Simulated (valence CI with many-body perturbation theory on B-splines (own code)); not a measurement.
**Ac LXXXV: electric-dipole lines**

Level of theory: relativistic CI+MBPT: three valence electrons over a frozen Dirac-Fock core [He], a basis of 11 s, 11 p, 10 d, 8 f, 5 g, 2 h functions for each j, with the one-electron correlation potential Σ1, the two-electron term Σ2, the three-electron term Σ3, Breit, model QED; selected CI, second order for the rest, scaled by the run's own slope (own B-spline code, finite nucleus).

The last digits are not significant, and no measured levels were compared; by estimate large intervals hold to a few tenths of a per cent, small ones and those within an open d or f shell to about a per cent.

Lines 101 to 150 of 587 in falling wavelength, among levels below 25864 eV, chosen from the strongest by gf and those to the six lowest levels. Wavelengths and rates use the calculated energies. Electric multipoles are in the length gauge with retardation, E1 and E2 with the static RPA response of the core. Weak lines are less certain than strong ones. Lines between different terms over intervals too small for the method are left out, as are lines whose strength nearly cancels. The highest levels of a list are the least certain.

Levels are named by their leading jj configuration (3d3/2^4 stands for four electrons in 3d with j = 3/2), which in mixed levels can hold well under half, so a name can repeat and another be missing. Letters in brackets count levels of one name in rising energy.

```tsv
λ vac (Å)	Upper	Lower	A (s⁻¹)	S (a.u.)
11.24	(2p3/2^2 3p3/2) J=1/2	(2p3/2^2 3s) J=3/2	8.83e+12	1.24e-02
11.22	(2s 2p3/2 3d3/2) J=1/2 [a]	(2s 2p3/2 3p1/2) J=3/2 [a]	6.22e+12	8.69e-03
11.22	(2p1/2 2p3/2 3d3/2) J=7/2	(2p1/2 2p3/2 3p1/2) J=5/2	6.03e+12	3.36e-02
11.21	(2s 2p1/2 3d3/2) J=5/2	(2s 2p1/2 3p1/2) J=3/2	5.93e+12	2.47e-02
11.20	(2p1/2 2p3/2 3d3/2) J=3/2 [a]	(2p1/2 2p3/2 3p1/2) J=1/2	3.36e+12	9.31e-03
11.18	(2p1/2 2p3/2 3p3/2) J=3/2 [a]	(2p1/2 2p3/2 3s) J=3/2 [b]	3.99e+12	1.10e-02
11.18	(2s 2p3/2 3d3/2) J=1/2 [b]	(2s 2p3/2 3p1/2) J=1/2	5.28e+12	7.27e-03
11.17	(2s 2p3/2 3p3/2) J=3/2 [a]	(2s 2p3/2 3s) J=3/2 [a]	7.06e+12	1.94e-02
11.14	(2s 2p1/2 3p3/2) J=3/2 [b]	(2s 2p1/2 3s) J=1/2 [b]	4.80e+12	1.31e-02
11.11	(2p3/2^2 3p3/2) J=7/2	(2p3/2^2 3s) J=5/2	9.28e+12	5.03e-02
11.10	(2s 2p1/2 3p3/2) J=1/2	(2s 2p1/2 3s) J=1/2 [b]	7.47e+12	1.01e-02
11.10	(2p1/2 2p3/2 3p3/2) J=7/2	(2p1/2 2p3/2 3s) J=5/2	8.20e+12	4.43e-02
11.10	(2p3/2^2 3p3/2) J=5/2	(2p3/2^2 3s) J=5/2	4.88e+12	1.98e-02
11.10	(2p1/2 2p3/2 3d3/2) J=1/2 [a]	(2p1/2 2p3/2 3p1/2) J=1/2	5.51e+12	7.43e-03
11.07	(2p1/2 2p3/2 3p3/2) J=5/2 [a]	(2p1/2 2p3/2 3s) J=3/2 [a]	8.73e+12	3.51e-02
11.06	(2s 2p3/2 3p3/2) J=5/2 [b]	(2s 2p3/2 3s) J=3/2 [b]	8.62e+12	3.45e-02
11.02	(2p1/2 2p3/2 3d3/2) J=5/2 [b]	(2p1/2 2p3/2 3p1/2) J=5/2	2.11e+12	8.35e-03
11.01	(2s 2p1/2 3d3/2) J=3/2 [b]	(2s 2p1/2 3p1/2) J=3/2	2.70e+12	7.12e-03
10.97	(2p3/2^2 3p3/2) J=3/2 [b]	(2p3/2^2 3s) J=1/2	8.50e+12	2.22e-02
10.95	(2s 2p3/2 3p3/2) J=7/2	(2s 2p3/2 3s) J=5/2	9.52e+12	4.94e-02
10.93	(2s 2p3/2 3p3/2) J=5/2 [a]	(2s 2p3/2 3s) J=3/2 [a]	4.09e+12	1.58e-02
10.87	(2s 2p3/2 3p3/2) J=1/2 [a]	(2s 2p3/2 3s) J=3/2 [a]	8.25e+12	1.05e-02
10.85	(2p1/2^2 3p3/2) J=3/2	(2p1/2^2 3s) J=1/2	8.82e+12	2.23e-02
10.83	(2p1/2 2p3/2 3p3/2) J=5/2 [b]	(2p1/2 2p3/2 3s) J=3/2 [b]	4.49e+12	1.69e-02
10.82	(2s 2p3/2 3p3/2) J=3/2 [b]	(2s 2p3/2 3s) J=3/2 [b]	4.45e+12	1.11e-02
10.81	(2s 2p1/2 3p3/2) J=3/2 [a]	(2s 2p1/2 3s) J=1/2 [a]	9.15e+12	2.28e-02
10.81	(2s 2p1/2 3p3/2) J=5/2	(2s 2p1/2 3s) J=3/2	9.20e+12	3.44e-02
10.80	(2s^2 3p3/2) J=3/2	(2s^2 3s) J=1/2	9.96e+12	2.48e-02
10.77	(2p1/2 2p3/2 3p3/2) J=3/2 [b]	(2p1/2 2p3/2 3s) J=1/2	3.26e+12	8.04e-03
10.73	(2p1/2 2p3/2 3p3/2) J=5/2 [b]	(2p1/2 2p3/2 3s) J=5/2	4.72e+12	1.73e-02
10.72	(2s 2p3/2 3p3/2) J=3/2 [b]	(2s 2p3/2 3s) J=1/2	5.70e+12	1.39e-02
10.72	(2s 2p1/2 3p3/2) J=3/2 [b]	(2s 2p1/2 3s) J=3/2	4.63e+12	1.12e-02
10.67	(2s 2p3/2 3p3/2) J=1/2 [b]	(2s 2p3/2 3s) J=1/2	8.24e+12	9.87e-03
10.65	(2p1/2 2p3/2 3p3/2) J=3/2 [b]	(2p1/2 2p3/2 3s) J=3/2 [a]	3.55e+12	8.46e-03
10.60	(2p3/2^2 3p3/2) J=3/2 [a]	(2p3/2^2 3s) J=3/2	7.70e+12	1.81e-02
10.59	(2s 2p3/2 3p3/2) J=5/2 [a]	(2s 2p3/2 3s) J=5/2	5.67e+12	1.99e-02
10.52	(2p1/2 2p3/2 3p3/2) J=1/2 [b]	(2p1/2 2p3/2 3s) J=3/2 [b]	8.05e+12	9.24e-03
5.979	(2p1/2^2 5p1/2) J=1/2	(2p1/2^2 4d3/2) J=3/2	2.69e+13	5.67e-03
5.976	(2s 2p1/2 5p1/2) J=1/2 [a]	(2s 2p1/2 4d3/2) J=3/2 [a]	2.68e+13	5.64e-03
5.976	(2s^2 5p1/2) J=1/2	(2s^2 4d3/2) J=3/2	2.71e+13	5.71e-03
5.974	(2s 2p1/2 5p1/2) J=3/2	(2s 2p1/2 4d3/2) J=5/2	2.01e+13	8.45e-03
5.973	(2s 2p1/2 5s) J=3/2	(2s 2p1/2 4p3/2) J=3/2 [b]	1.17e+13	4.92e-03
5.973	(2p1/2^2 5s) J=1/2	(2p1/2^2 4p3/2) J=3/2	5.33e+13	1.12e-02
5.971	(2s 2p1/2 5s) J=1/2 [b]	(2s 2p1/2 4p3/2) J=1/2	2.26e+13	4.76e-03
5.970	(2s 2p1/2 5s) J=3/2	(2s 2p1/2 4p3/2) J=5/2	3.99e+13	1.67e-02
5.968	(2s 2p1/2 5s) J=1/2 [a]	(2s 2p1/2 4p3/2) J=3/2 [a]	5.35e+13	1.12e-02
5.964	(2s^2 5s) J=1/2	(2s^2 4p3/2) J=3/2	5.36e+13	1.12e-02
5.960	(2s 2p1/2 5s) J=1/2 [b]	(2s 2p1/2 4p3/2) J=3/2 [b]	3.00e+13	6.27e-03
5.693	(2s 2p1/2 5p3/2) J=3/2 [b]	(2s 2p1/2 4d5/2) J=5/2 [b]	1.14e+13	4.15e-03
5.692	(2p1/2^2 5p3/2) J=3/2	(2p1/2^2 4d5/2) J=5/2	1.34e+13	4.87e-03
```

Run time: the calculation behind this took 33 s of wall time on one thread of AMD EPYC 9R45 (Zen 5). The host was shared, so the time is rough.
